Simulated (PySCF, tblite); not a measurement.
Isomers of C4H11NO3Si, one GFN2-xTB conformer each. Single-point energies are computed at PBE0/pcSseg-1 (PySCF, gas phase, no added dispersion term), electronic only.

| SMILES | GFN2-xTB relative energy (kcal/mol) |
| --- | --- |
| CN(C)[SiH2]OCC(=O)O | 16.6 |
| CN[Si@@H](O)O[C@@H](C)C=O | 7.0 |
| CN[Si@@H](O)O[C@H](C)C=O | 7.0 |
| CO[C@@H]1CO[Si@](C)(N)O1 | 0.0 |

Conformers: `[CH3:1][N:2]([CH3:3])[SiH2:4][O:5][CH2:6][C:7](=[O:8])[OH:9]` with C1–N2–Si4–O5 162°, N2–Si4–O5–C6 159°, Si4–O5–C6–C7 -73°, O5–C6–C7–O8 9°, C6–C7–O9–H 180°; `[CH3:1][NH:2][Si@@H:3]([OH:4])[O:5][C@@H:6]([CH3:7])[CH:8]=[O:9]` with C1–N2–Si3–O4 179°, N2–Si3–O4–H 121°, N2–Si3–O5–C6 -52°, Si3–O5–C6–C7 166°, O5–C6–C8–O9 10°; `[CH3:1][NH:2][Si@@H:3]([OH:4])[O:5][C@H:6]([CH3:7])[CH:8]=[O:9]` with C1–N2–Si3–O4 42°, N2–Si3–O4–H 180°, N2–Si3–O5–C6 151°, Si3–O5–C6–C7 161°, O5–C6–C8–O9 -8°; `[CH3:1][O:2][C@@H:3]1[CH2:4][O:5][Si@:6]([CH3:7])([NH2:8])[O:9]1` with C1–O2–C3–C4 179°, O5–Si6–N8–H -50° and 91°, O2–C3–C4–O5 -97°, C3–C4–O5–Si6 -10°, C4–O5–Si6–C7 -122°, O5–Si6–O9–C3 20°.

Task: What does PBE0/pcSseg-1 give for the same structures?

Result: 
| SMILES | PBE0/pcSseg-1 E (Eh) | PBE0/pcSseg-1 (kcal/mol) | GFN2-xTB (kcal/mol) | point group |
| --- | --- | --- | --- | --- |
| CO[C@@H]1CO[Si@](C)(N)O1 | -728.40710 | 0.0 | 0.0 | C1 |
| CN[Si@@H](O)O[C@@H](C)C=O | -728.38913 | 11.3 | 7.0 | C1 |
| CN[Si@@H](O)O[C@H](C)C=O | -728.38671 | 12.8 | 7.0 | C1 |
| CN(C)[SiH2]OCC(=O)O | -728.34512 | 38.9 | 16.6 | C1 |

Both levels put the same isomer lowest; measured from each level's own lowest isomer, the values differ by up to 22.3 kcal/mol (CN(C)[SiH2]OCC(=O)O: 16.6 against 38.9). As drawn, the lowest has an N–H bond and an Si–C bond, which the highest lacks; the highest has a C=O bond, an O–H bond and a C(=O)–O unit, which the lowest lacks. Neighbours under 2.5 kcal/mol apart (CN[Si@@H](O)O[C@@H](C)C=O and CN[Si@@H](O)O[C@H](C)C=O) can change places with a better method, another conformer or zero-point energy. CN[Si@@H](O)O[C@@H](C)C=O and CN[Si@@H](O)O[C@H](C)C=O are stereoisomers, 1.5 kcal/mol apart in the conformers taken.

Task: Which frontier levels, dipoles and rotational constants go with these structures?

Result: 
```json
{"SMILES": "CO[C@@H]1CO[Si@](C)(N)O1", "HOMO (eV, PBE0/pcSseg-1)": "-7.36", "LUMO (eV)": "1.21", "dipole (D)": "0.61", "A, B, C (MHz)": "2340, 1087, 943.5"}
{"SMILES": "CN[Si@@H](O)O[C@@H](C)C=O", "HOMO (eV, PBE0/pcSseg-1)": "-6.86", "LUMO (eV)": "-1.14", "dipole (D)": "3.77", "A, B, C (MHz)": "1774, 1091, 793.4"}
{"SMILES": "CN[Si@@H](O)O[C@H](C)C=O", "HOMO (eV, PBE0/pcSseg-1)": "-6.36", "LUMO (eV)": "-1.26", "dipole (D)": "3.43", "A, B, C (MHz)": "2563, 853.0, 695.3"}
{"SMILES": "CN(C)[SiH2]OCC(=O)O", "HOMO (eV, PBE0/pcSseg-1)": "-6.19", "LUMO (eV)": "0.10", "dipole (D)": "1.54", "A, B, C (MHz)": "3341, 666.7, 621.2"}
```

Task: What happens when harmonic zero-point energies from GFN2-xTB frequencies are added?

Result: 
```
                   SMILES  ZPE (kcal/mol)  electronic (kcal/mol)  with ZPE (kcal/mol)
 CO[C@@H]1CO[Si@](C)(N)O1            98.9                    0.0                  0.0
CN[Si@@H](O)O[C@@H](C)C=O            96.4                   11.3                  8.7
 CN[Si@@H](O)O[C@H](C)C=O            96.0                   12.8                  9.9
      CN(C)[SiH2]OCC(=O)O            95.6                   38.9                 35.6
```

The zero-point energies span 3.3 kcal/mol. The order is unchanged.

Wall time of the runs with 20 atoms in the input: PBE0/pcSseg-1 NMR shielding in PySCF (4 runs), 60 to 83 s each. They ran on one thread of Arm Neoverse N1 or Arm Neoverse V1. The times give a sense of scale. The hosts were shared, so the times are rough.
